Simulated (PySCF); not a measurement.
# The second ionisation energy along group 16

Calculated with PySCF 2.14 from differences of total energies of unrestricted determinants, without spin-orbit coupling. Values in eV. The last column holds reference values (NIST; (s) semi-empirical, (t) theoretical, else measured). Unmarked ones compare directly (S terms, centres of terms, or small fine structure); those marked * lie between the lowest fine-structure levels and include a spin-orbit shift.

```json
{"element": "O (aug-cc-pwCVDZ, non-relativistic)", "configurations": "[He] 2s2 2p3 → [He] 2s2 2p2", "UHF": "34.530", "MP2 (valence and next inner shell)": "34.999", "CCSD(T) (valence and next inner shell)": "34.821", "PBE": "35.275", "PBE0": "35.295", "SCS-MP2 (valence)": "34.774", "reference": "35.121 *"}
{"element": "S (aug-cc-pwCVDZ, non-relativistic)", "configurations": "[Ne] 3s2 3p3 → [Ne] 3s2 3p2", "UHF": "22.726", "MP2 (valence and next inner shell)": "23.204", "CCSD(T) (valence and next inner shell)": "23.122", "PBE": "23.316", "PBE0": "23.379", "SCS-MP2 (valence)": "23.036", "reference": "23.338 *"}
{"element": "Se (aug-cc-pwCVDZ-PP with ECP10MDF, ECP)", "configurations": "[Ar] 3d10 4s2 4p3 → [Ar] 3d10 4s2 4p2", "UHF": "20.830", "MP2 (valence and next inner shell)": "21.341", "CCSD(T) (valence and next inner shell)": "21.241", "PBE": "21.229", "PBE0": "21.335", "SCS-MP2 (valence)": "21.089", "reference": "21.196 ± 0.01 *"}
{"element": "Po (aug-cc-pwCVDZ-PP with ECP60MDF, ECP)", "configurations": "[Xe] 4f14 5d10 6s2 6p3 → [Xe] 4f14 5d10 6s2 6p2", "UHF": "17.463", "MP2 (valence and next inner shell)": "17.910", "CCSD(T) (valence and next inner shell)": "17.791", "PBE": "17.827", "PBE0": "17.927", "SCS-MP2 (valence)": "17.639", "reference": "19.3 ± 1.7 (s) *"}
```

Question: Fill in the row of Te (aug-cc-pwCVDZ-PP with ECP28MDF, ECP) ([Kr] 4d10 5s2 5p3 → [Kr] 4d10 5s2 5p2).

Answer: UHF 18.347; MP2 (valence and next inner shell) 18.820; CCSD(T) (valence and next inner shell) 18.703; PBE 18.748; PBE0 18.848; SCS-MP2 (valence) 18.560; reference 18.6 ± 0.4 * (eV).

For Po a determinant mixes LS terms or the coupling is close to jj, so these rows are model values.

"Valence" correlates the outer s and p shells and, in groups 3 to 12 and the f block, the outer d or f shell, open or full, or the next shell where the ion has no valence electron left; the wider scheme adds the next inner shell.
